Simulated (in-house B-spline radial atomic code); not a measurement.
Orbital energies and mean radii along the 20-electron series, configuration 1s2 2s2 2p6 3s2 3p6 3d3/2(2). The effective charge is n√(-2ε), a non-relativistic measure. Computed with an all-electron radial atomic-structure program (B-spline basis): Dirac-Hartree-Fock, jj configuration that fills j = l - 1/2 first, finite nuclei.

For ions that NIST doesn't list, the configuration is carried over from the isoelectronic series.

| ion | Z | energy of 3p1/2 (Eh) | mean radius of 3p1/2 (bohr) | energy of 2p3/2 (Eh) | mean radius of 2p3/2 (bohr) | effective charge of 3p1/2 |
| --- | --- | --- | --- | --- | --- | --- |
| Fl94+ | 114 | -699.19 | 0.091358 | -1379.08 | 0.043231 | 112.18 |
| Mc95+ | 115 | -717.8 | 0.089816 | -1406.55 | 0.042788 | 113.67 |
| Lv96+ | 116 | ? | ? | ? | ? | ? |
| Ts97+ | 117 | ? | ? | ? | ? | ? |
| Og98+ | 118 | -776.67 | 0.08527 | -1490.7 | 0.041505 | 118.24 |

Q: Fill in the row of Lv96+.

A: energy of 3p1/2 (Eh): -736.9; mean radius of 3p1/2 (bohr): 0.088288; energy of 2p3/2 (Eh): -1434.31; mean radius of 2p3/2 (bohr): 0.042353; effective charge of 3p1/2: 115.17.

Q: Fill in the row of Ts97+.

A: energy of 3p1/2 (Eh): -756.51; mean radius of 3p1/2 (bohr): 0.086773; energy of 2p3/2 (Eh): -1462.36; mean radius of 2p3/2 (bohr): 0.041926; effective charge of 3p1/2: 116.69.

Q: How does the screening of 3p1/2 change?

A: Z less the effective charge goes from 1.82 at Z = 114 to -0.24 at Z = 118.

Time and hardware: 5 timed runs behind this needed 0.18 to 0.3 s of wall time each (median 0.2 s), on one thread (processor not recorded).
